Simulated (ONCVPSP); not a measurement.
astatine (At): one change to an ONCV potential, before and after

ONCVPSP 4.0.1 input, shortened (lines: element, Z, core and valence counts, functional; n l f; lmax; l rc ep ncon nbas qcut; lloc lpopt rc5 dvloc0; l nproj debl; icmod fcfact rcfact), LDA (Perdew-Wang 92), scalar-relativistic:

```
  At 85.00   12    3  -001012      upf
    1    0    2.00
    2    0    2.00
    2    1    6.00
    3    0    2.00
    3    1    6.00
    3    2   10.00
    4    0    2.00
    4    1    6.00
    4    2   10.00
    4    3   14.00
    5    0    2.00
    5    1    6.00
    5    2   10.00
    6    0    2.00
    6    1    5.00
    2
    0    1.70    0.00    4    8    3.10
    1    1.75    0.00    4    8    3.80
    2    1.10    0.00    5    9    9.90
    2    5    1.10    0.00
    0    2    3.10
    1    2    0.50
    2    0    3.20
    3    2.25    1.10
```

Change: d: nproj 1; local potential polynomial inside 0.75 bohr (lpopt 3, dvloc0 3 Ha).

Cutoffs: the cutoffs (Ha) at which the residual kinetic energy of the hardest occupied pseudo-wave falls to 1 and 0.1 mHa per electron; they do not see the model core or the augmentation charge, which bear on the density cutoff. Errors are all-electron minus pseudo energies relative to the spin-unpolarised reference configuration.

Problem. What does the change do?

Solution. The potential gets neither clearly harder nor softer (41 Ha and 114 Ha → 41 Ha and 114 Ha); both files keep a bound ghost (p, s); of the 4 tests that both files solve, the error grows in 0 and shrinks in 1 by more than 15 % and 0.3 meV (median size 20.1 → 16.5 meV); the range in which the s phases agree narrows (upper end at the end of the scan → 3.0); the range in which the p phases agree widens (upper end 3.3 → at the end of the scan).

| quantity | base | changed |
| --- | --- | --- |
| cutoff, loose | 41 Ha | 41 Ha |
| cutoff, tight | 114 Ha | 114 Ha |
| bound ghosts | s, p | s, p |
| GHOST(+) flags under 300 eV | none | s at 83.0 eV |
| error for 5d10 6s2 6p4, meV [ΔE 10.69 eV] | -5.3 | -5.0 |
| error for 5d10 6s2 6p3, meV [ΔE 29.64 eV] | -15 | -13 |
| error for 5d10 6s2 6p2, meV [ΔE 57.59 eV] | -26 | -20 |
| error for 5d9 6s2 6p6, meV [ΔE 34.71 eV] | -230 | -224 |
| s: phases at 1.72 bohr within 0.05 rad from the reference energy up to (Ha; the scan ends near 5) | to the end of the scan | 3.0 |
| p: phases at 1.77 bohr within 0.05 rad from the reference energy up to (Ha; the scan ends near 5) | 3.3 | to the end of the scan |
| d: phases at 1.12 bohr within 0.05 rad from the reference energy up to (Ha; the scan ends near 5) | to the end of the scan | 4.6 |
| rms error of d²Exc/dni dnj with the model core, mHa | 3.57 | 3.57 |

 A true bound ghost makes a file unfit for plane-wave use even where its test errors are small: the radial tests pick states by their node count and pass the ghost by.

Two timed runs behind this needed 3.9 s of wall time each, on one thread (processor not recorded).
